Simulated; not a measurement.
Computed with an electronic-structure code.

A structure relaxed at PBE0-D4/def2-TZVP, charge 0, multiplicity 1:

```json
{"atom": "F1", "x (Å)": "1.406", "y (Å)": "-0.708", "z (Å)": "-0.955"}
{"atom": "C2", "x (Å)": "0.500", "y (Å)": "0.144", "z (Å)": "-0.473"}
{"atom": "C3", "x (Å)": "-0.390", "y (Å)": "-0.251", "z (Å)": "0.416"}
{"atom": "Br4", "x (Å)": "-1.666", "y (Å)": "0.933", "z (Å)": "1.100"}
{"atom": "H5", "x (Å)": "0.586", "y (Å)": "1.143", "z (Å)": "-0.883"}
{"atom": "H6", "x (Å)": "-0.436", "y (Å)": "-1.262", "z (Å)": "0.795"}
```

Task: Give its formula and SMILES.

Result: C2H2BrF, `F/C=C/Br`.

Task: Point group (tolerance 0.08 Å, 0.16 Å for H)?

Result: Cs.

Task: Summarise the bond lengths by kind.

Result: 1 × C–F 1.333 Å; 1 × C–C 1.319 Å; 2 × C–H 1.081 to 1.083 Å; 1 × Br–C 1.870 Å.

Wall times of runs on this molecule (6 atoms): PBE0-D4/def2-TZVP relaxation, 26 s; PBE0-D4/def2-TZVP vibrational analysis, 92 s. They ran on 2 threads of Arm Neoverse V1. The hosts were shared, and the program was a development build.
